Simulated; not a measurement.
Worked example: C2H6O3Si + C2H4Si → C2H8O2Si2 + C2H2O

Species: C2H6O3Si `C=C[Si](O)(O)O`, singlet; C2H4Si (ethynylsilane) `C#C[SiH3]`, singlet; C2H8O2Si2 `C=C[Si](O)(O)[SiH3]`, singlet; C2H2O (ethynol) `C#CO`, singlet. The partners trade OH for SiH3: Si–OH and C–SiH3 bonds give way to Si–SiH3 and C–OH.

Shapes, held fixed at every level: PBE0-D4/def2-TZVP. Flexible molecules stand in one conformer, not always the lowest. Programs: an electronic-structure code. Electronic energies: no zero-point or thermal term.

At CCSD(T)/CBS estimate; 1 Eh = 2625.50 kJ/mol:

```
  species  energy (Eh)
 C2H6O3Si  -594.472863
   C2H4Si  -367.520812
C2H8O2Si2  -809.508460
    C2H2O  -152.383799
```

Question: Work out ΔE of the reaction at this level.

Answer: 
1. Products less reactants: (-809.508460) + (-152.383799) − [(-594.472863) + (-367.520812)] = 0.101416 Eh = +266.3 kJ/mol.

Other levels give +217.2 (PBE-D4/def2-TZVPP) to +279.9 kJ/mol (HF/def2-TZVPP). No measured value is set beside it here. The CBS estimate extrapolates MP2 from def2-TZVPP and def2-QZVPP and adds CCSD(T) − MP2 in the triple-zeta set, cores frozen. The median of the other levels is +255.0 kJ/mol.

Cost: 19 of the runs behind this (inputs of 5 to 14 atoms) took 0.45 s to 6.3 min of wall time each (median 2.8 s), on 2 to 4 threads of various AMD EPYC and Arm Neoverse processors (where recorded), plus one NVIDIA H100 GPU for 4 of the runs. Some hosts and some GPUs were shared, so the times are rough. The program was a development build.
